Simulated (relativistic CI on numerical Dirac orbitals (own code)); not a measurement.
## Slater and spin-orbit integrals, U LXXXV

Method of calculation: Dirac-Coulomb-Breit CI, orbitals from a KLI potential per configuration, QED by a radiative potential, unscaled Slater integrals (own radial code, finite nucleus).

Slater integrals F^k, G^k are unscaled and averaged over j, outside the closed core 1s2; ζ comes from projecting the Hamiltonian with its Breit term on Σ l·s of the shell.

- 2s2.2p4: F^2(2p,2p) = 1.7997e+06, ζ(2p) = 2.1291e+07 cm⁻¹; <r>(2p) = 0.05106, <r^2>(2p) = 0.00322 (bohr units).
- 2s.2p5: G^1(2s,2p) = 2.0044e+06, ζ(2p) = 2.1268e+07 cm⁻¹; <r>(2s) = 0.05535, <r^2>(2s) = 0.00369, <r>(2p) = 0.05109, <r^2>(2p) = 0.003224 (bohr units).
- 2s2.2p3.3s: F^2(2p,2p) = 1.8076e+06, ζ(2p) = 2.1486e+07, G^1(2p,3s) = 205180 cm⁻¹; <r>(2p) = 0.05085, <r^2>(2p) = 0.003193, <r>(3s) = 0.1331, <r^2>(3s) = 0.02039 (bohr units).

Averages of the first 10 configurations, taken without configuration mixing, which lowers the lowest level and can move excited configurations by several eV; other configurations of the list can lie among them:

```
Configuration  Parity  States  Average energy above the lowest level (eV)
      2s2.2p4    even      15                                      2649.9
       2s.2p5     odd      12                                      5897.3
          2p6    even       1                                      9228.1
   2s2.2p3.3s     odd      40                                     17269.0
   2s2.2p3.3p    even     120                                     18210.9
       2p5.3s     odd      12                                     23767.6
   2s2.2p3.3d     odd     200                                     18909.2
       2p5.3p    even      36                                     24691.1
       2p5.3d     odd      60                                     25390.3
    2s.2p4.3s    even      60                                     20476.4
```

The run behind this needed 0.55 s on one thread (processor not recorded).
